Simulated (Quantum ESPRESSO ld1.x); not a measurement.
Values are calculated unless marked as measured or tabulated.
Task: The aim is neutral californium in [Rn] 5f10 7s2. This ld1.x (Quantum ESPRESSO 7.5) run was made with `OMP_NUM_THREADS=1 ld1.x < ld1.in > ld1.out`. Can the result be used? Name any fault.

```
 &input
    zed=98.0,
    iswitch=1,
    rel=1,
    lsd=1,
    dft='SLA-VWN',
    config='[Rn] 5f10 7s2',
    verbosity='high',
    dx=0.002,
    prefix='ld1',
    max_out_wfc=37,
    file_charge='ld1.rho',
 /
```

Output (excerpt):

```
     Program LD1 v.7.5 starts

 %%%%%%%%%%%%%%%%%%%%%%%%%%%%%%%%%%%%%%%%%%%%%%%%%%%%%%%%%%%%%%%%%%%%%%%%%%%%%%
     Error in routine do_mesh (1):
     ndmx is too small
 %%%%%%%%%%%%%%%%%%%%%%%%%%%%%%%%%%%%%%%%%%%%%%%%%%%%%%%%%%%%%%%%%%%%%%%%%%%%%%

     stopping ...
```

Result: No (refused). The line at issue: dx=0.002. The program stops in do_mesh with "ndmx is too small": the mesh holds 3500 points at most, so dx, xmin and rmax must fit that. The sound input gives -32929.854 hartree.
